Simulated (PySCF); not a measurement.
Here is a job for PySCF.
```python
from pyscf import gto, scf, dft, tdscf

mol = gto.Mole()
mol.atom = '''
    Ge    0.020097   -0.302547    0.582204
    Cl    0.368257    1.338301   -0.763051
    O    -0.730023   -1.354225   -0.644643
    H    -1.063302   -2.235817   -0.501528
'''
mol.basis = '6-31g'
mol.charge = 0
mol.spin = 0
mol.verbose = 4
mol.build()

mf = dft.RKS(mol)
mf.xc = 'pbe0'
mf.kernel()
td = mf.TDA()
td.nstates = 5
td.kernel()
td.analyze()
```

Problem. What does this run give for the excitation energies found, dipole moment, HOMO-LUMO gap, HOMO energy, total energy, number of basis functions?

Solution. 
| Property | Value |
|---|---|
| excitation energies found | 4.21, 5.13, 5.62, 6.59, 6.63 eV |
| dipole moment | 4.08 D |
| HOMO-LUMO gap | 5.29 eV |
| HOMO energy | -7.70 eV |
| total energy | -2612.1846 Eh |
| number of basis functions | 51 |
